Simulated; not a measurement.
B$_{2}$Cl$_{3}$, charge +1, singlet, at a GFN2-xTB geometry (a state made from the parent by changing its charge); CAM-B3LYP/cc-pVDZ.

The program was given this input:
Input:
```yaml
crystal:
  periodic: [false, false, false]
  atoms:
    - {symbol: Cl, position_ang: [2.49847408, -0.10345395, -0.02546910]}
    - {symbol: B, position_ang: [0.96574237, -0.36792660, -0.02108770]}
    - {symbol: B, position_ang: [-0.64549359, -0.30433388, -0.00477006]}
    - {symbol: Cl, position_ang: [-0.54010773, 1.47254949, 0.05522401]}
    - {symbol: Cl, position_ang: [-2.05255717, -1.17137187, -0.02214968]}
basis:
  gaussian:
    orbitals: cc-pVDZ
    point_charges:
      - {charge: 0.5, position_ang: [-2.6590, -4.3870, -2.0047]}
hamiltonian:
  xc: cam_b3lyp
total_charge: 1
```

It wrote (shortened):

```
Functional definition: CAM-B3LYP
848 factors; integrals over basis functions are off by at most 9.4e-4 eV
244 factors; integrals over basis functions are off by at most 9.6e-6 eV
mean field evaluation 1: about -38911.7331 eV, gradient 1.9e1 eV
mean field evaluation 2: about -38912.4066 eV, gradient 1.2e1 eV
mean field evaluation 4: about -38912.7337 eV, gradient 1.1e0 eV
mean field evaluation 8: about -38912.8877 eV, gradient 7.2e-2 eV
mean field evaluation 16: about -38912.8878 eV, gradient 3.3e-5 eV
mean field -38912.88777035 eV, -1430.0222494576 hartree, gradient 3.3e-5 eV, S^2 0.000000; 0 other end points of the search recorded, 0 dependent functions left out
reference -38912.88788155 eV, -1430.0222535442 hartree; 30, 30 occupied and 52, 52 virtual orbitals, 848 factors
Total energy: -38912.88788155 eV, -1430.0222535442 hartree
```
